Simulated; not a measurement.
`[CH3][Zn][Se]C(F)(F)F` + `C[Si](C)(C)O` → `[CH3][Zn][O][Si](C)(C)C` + `FC(F)(F)[SeH]`  (ligand exchange at a Zn–Se bond)

Program: an electronic-structure code. Geometries: PBE0-D4/def2-TZVP. ΔE: electronic, gas phase. CCSD(T)/CBS is the MP2 limit (def2-TZVPP, def2-QZVPP) plus CCSD(T) − MP2 in def2-TZVPP, frozen cores. Functionals use def2-TZVPP. For Se outer-core shells are correlated without core-valence functions, which leaves a few kJ/mol of doubt a bond. Scalar relativity is left out up to krypton. One conformer a species, not always the lowest.

```json
{"level": "r2SCAN0-D4", "ΔE (kcal/mol)": "13.3"}
{"level": "ωB97M-V", "ΔE (kcal/mol)": "12.9"}
{"level": "r2SCAN0", "ΔE (kcal/mol)": "13.4"}
{"level": "HF/def2-QZVPP", "ΔE (kcal/mol)": "12.7"}
```

(1) What does CCSD(T)/CBS give? (Best estimate.)

Largest T1 diagnostic among the species: 0.013.

Results:

(1) The calculation gave: +12.0 kcal/mol. The listed levels differ from it by 1.3, 0.9, 1.4, 0.7 kcal/mol.

From PBE to PBE0 (25 % exact exchange), in def2-TZVPP and without D4, ΔE moves by +1.1 kcal/mol. Leaving LDA and LC-ωPBE aside and taking each functional with its dispersion term where it has one, the values, not all of them listed here, spread over 3.5 kcal/mol, from BLYP-D4 to HSE06-D4.

CCSD(T)/CBS has its own doubt, a few kJ/mol and more with outer-core shells, so smaller differences from it don't rank the levels.

Wall times of runs on species here (6 to 19 atoms): BLYP-D4/def2-TZVPP single point (4 runs), 1.3 to 7.5 s each on 2 to 4 threads, plus one NVIDIA H100 GPU for one of the runs; PBE0-D4/def2-TZVP vibrational analysis (3 runs), 55 s to 3.2 min each on 2 to 4 threads, plus one NVIDIA H100 GPU for 2 of the runs. The processor was Arm Neoverse V2 (where recorded). Some hosts and some GPUs were shared, and the program was a development build.
